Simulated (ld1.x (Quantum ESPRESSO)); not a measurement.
Mn: TM pseudisation with PBE, fully relativistic reference atom.

| Property | Result |
| --- | --- |
| Element | Mn |
| Generator | ld1.x (Quantum ESPRESSO) 7.5 |
| Type | norm-conserving Troullier–Martins (Kleinman–Bylander form) |
| Functional | PBE |
| Relativity | fully relativistic |
| Frozen core | [Ne] |
| Valence charge | 15 |
| Reference configuration | 3s2 3p6 3d5 4s1.75 4p0.25 |
| Partial waves | 3s (bound): rc 1.20 bohr; 3p (bound): rc 0.75 bohr; 3d (bound): rc 1.50 bohr |
| Local potential | the d channel |
| Core correction | none |

Open shells are filled in proportion to 2j + 1 (rel_dist='average').

Occupied shells without a wave of their own: 4p, 4s. They enter only through the test configuration that unscreens the potential.

All-electron outer shells of the reference configuration (PBE, scalar-relativistic, ld1.x):

```tsv
shell	level (eV)	outermost node (bohr)	outermost maximum (bohr)
2s	-744.36	0.08	0.23
2p	-630.60	–	0.19
3s	-86.31	0.34	0.74
3p	-55.03	0.31	0.75
3d	-7.19	–	0.76
4s	-5.38	1.05	2.51
4p	-1.58	1.16	3.38
```

Estimate the cutoffs (Ry, on a coarse ladder) from which the occupation-weighted sum of valence levels, in a spherical-Bessel basis at the reference potential, stays within 10 and 1 mRy of its value at 400 Ry.

120 Ry and 260 Ry.

What does a ghost test show?

No extra level below or beside the all-electron valence levels (s, p1/2, p3/2, d3/2, d5/2, f tested).

Tests: 3s2 3p6 3d5 4s2 4p0; 3s2 3p6 3d5 4s1 4p0; 3s2 3p6 3d5 4s0 4p0; 3s2 3p6 3d6 4s0 4p0; 3s1 3p6 3d5 4s2 4p0; 3s2 3p6 3d5 4s0 4p1; 3s2 3p6 3d5 4s1.5 4p0. Which has the largest error in its energy relative to the reference configuration, and how large is it?

3s2 3p6 3d5 4s0 4p1, with -566 meV (all-electron minus pseudo) on +12.21 eV.

Run time: the run behind this took 1.5 s of wall time on one thread (processor not recorded).
